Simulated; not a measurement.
Mc, 115 electrons, occupied as [Rn] 5f13 6d10 7s1 7p5 (a chosen configuration; the ground configuration is not known). Calculated with a radial shooting solver on a logarithmic mesh with Libxc functionals: Dirac Kohn-Sham, PBEsol, spin-unpolarised, spherical densities, finite nucleus; open shells are shared between the two j in proportion to 2j + 1; Fermi nuclear charge, rms radius 6.1 fm (estimated from 0.836 A^(1/3) + 0.57 fm).

Normalised radial functions P(r) = r R(r) (large component), r in bohr:

| r | 6d3/2 | 7s1/2 |
|---|---|---|
| 0.002559 | 0.0009 | 0.0888 |
| 0.004135 | 0.0026 | 0.0806 |
| 0.006683 | 0.0073 | 0.0461 |
| 0.0108 | 0.0208 | -0.0217 |
| 0.01745 | 0.0559 | -0.1011 |
| 0.02821 | 0.1324 | -0.1120 |
| 0.04558 | 0.2420 | 0.0304 |
| 0.07426 | 0.2467 | 0.1704 |
| 0.12 | -0.0746 | -0.0596 |
| 0.1939 | -0.3657 | -0.1917 |
| 0.3134 | 0.1766 | 0.2814 |
| 0.5065 | 0.4609 | -0.0891 |
| 0.8186 | -0.5630 | -0.3722 |
| 1.323 | -0.9763 | 0.5990 |
| 2.155 | -0.4204 | 0.7572 |
| 3.483 | -0.0642 | 0.2364 |
| 5.628 | -0.0026 | 0.0201 |
| 9.096 | 0.0000 | 0.0003 |

6d3/2: eigenvalue -30.863 eV, 3 radial nodes at r = 0.111, 0.282, 0.650 bohr, <r> = 1.36 bohr, 90 % of the charge inside 1.99 bohr. 7s1/2: eigenvalue -21.789 eV, 6 radial nodes at r = 0.00946, 0.0423, 0.111, 0.239, 0.481, 1.00 bohr, <r> = 1.98 bohr, 90 % of the charge inside 2.84 bohr.

Timing: the calculation behind this needed 0.21 s of wall time on one thread (processor not recorded).
